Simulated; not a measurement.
Polarisabilities and homonuclear dispersion coefficients (atomic units). Level of theory: scalar-relativistic Kohn-Sham, LDA (Slater exchange, Perdew-Wang correlation), spin-polarised, spherical densities, finite nucleus; open shells are filled with parallel spins first; Fermi nuclear charge, rms radius of each element as measured or else 0.836 A^(1/3) + 0.57 fm (a radial shooting solver on a logarithmic mesh with Libxc functionals). Response by self-consistent Sternheimer equations with the Hartree and adiabatic LDA kernel, the relativistic mass of each level held fixed and spin-orbit coupling left out. "Uncoupled" leaves out the induced potential. Quadrupole and octupole values are given only where no p, d or f shell is open.

| species | configuration | alpha1 (bohr^3) | alpha1, uncoupled | alpha2 (bohr^5) | alpha3 (bohr^7) | C6 | C8 | recommended alpha1 |
|---|---|---|---|---|---|---|---|---|
| Li | [He] 2s1 | 143.6 | 165.5 | 1715 | 46490 | 1142 | 89170 | 164.113 +/- 0.0005 |
| Be+ | [He] 2s1 | 21.20 | 25.02 | 59.55 | 506.7 | 55.63 | 1154 | - |
| B2+ | [He] 2s1 | 6.802 | 8.043 | 7.642 | 32.11 | 8.835 | 79.46 | - |
| C3+ | [He] 2s1 | 2.999 | 3.540 | 1.697 | 4.262 | 2.307 | 11.10 | - |
| N4+ | [He] 2s1 | 1.577 | 1.857 | 0.5144 | 0.8599 | 0.7984 | 2.317 | - |
| O5+ | [He] 2s1 | 0.9282 | 1.090 | 0.1908 | 0.2276 | 0.3316 | 0.6288 | - |
| F6+ | [He] 2s1 | 0.5909 | 0.6925 | 0.08159 | 0.07299 | 0.1566 | 0.2054 | - |
| Ne7+ | [He] 2s1 | 0.3985 | 0.4660 | 0.03880 | 0.02699 | 0.08131 | 0.07710 | - |

Recommended values: Schwerdtfeger and Nagle, table of static dipole polarisabilities (2023 update), measured or computed.

Run times: 8 timed runs behind this took 0.14 to 3.3 s of wall time each (median 0.15 s), on one thread (processor not recorded).
